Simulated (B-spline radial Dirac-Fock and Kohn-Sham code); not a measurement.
## Cross section and asymmetry of the 5s subshell of Th²⁺

System: Th²⁺, 1s2 2s2 2p6 3s2 3p6 3d10 4s2 4p6 4d10 4f14 5s2 5p6 5d10 5f1 6s2 6p6 6d1. The computed 5s threshold is 315.4 eV; without correlation, outer thresholds are uncertain by 1 to 2 eV. With an open shell the threshold is an average over the terms of the final ion.

Calculated with a radial finite-basis atomic code, using independent-particle photoionisation in a Dirac-Hartree-Slater potential with a Latter tail, all multipoles, thresholds from Dirac-Fock ΔSCF. Interchannel coupling and autoionising resonances are not included, so magnitudes near threshold are approximate.

```csv
kinetic energy (eV),σ (Mb),β
1.5,0.0552,0.51
1.9,0.0552,0.51
2.3,0.0552,0.51
2.9,0.0552,0.52
3.7,0.0552,0.52
4.6,0.0552,0.53
5.7,0.0552,0.54
7.2,0.0551,0.55
9.0,0.0550,0.56
11.2,0.0549,0.58
14.0,0.0546,0.60
17.5,0.0540,0.63
21.9,0.0533,0.65
27.4,0.0526,0.69
34.2,0.0517,0.74
42.8,0.0506,0.79
53.5,0.0493,0.84
66.9,0.0480,0.90
83.7,0.0466,0.97
104.7,0.0449,1.04
130.9,0.0428,1.12
163.6,0.0402,1.20
204.6,0.0372,1.27
255.8,0.0340,1.35
319.9,0.0303,1.42
400.0,0.0264,1.48
```

The cross section shows no minimum in this range. Its largest value, 0.0552 Mb, lies 4 eV above threshold. β ranges from 0.51 (at 1.5 eV) to 1.48.
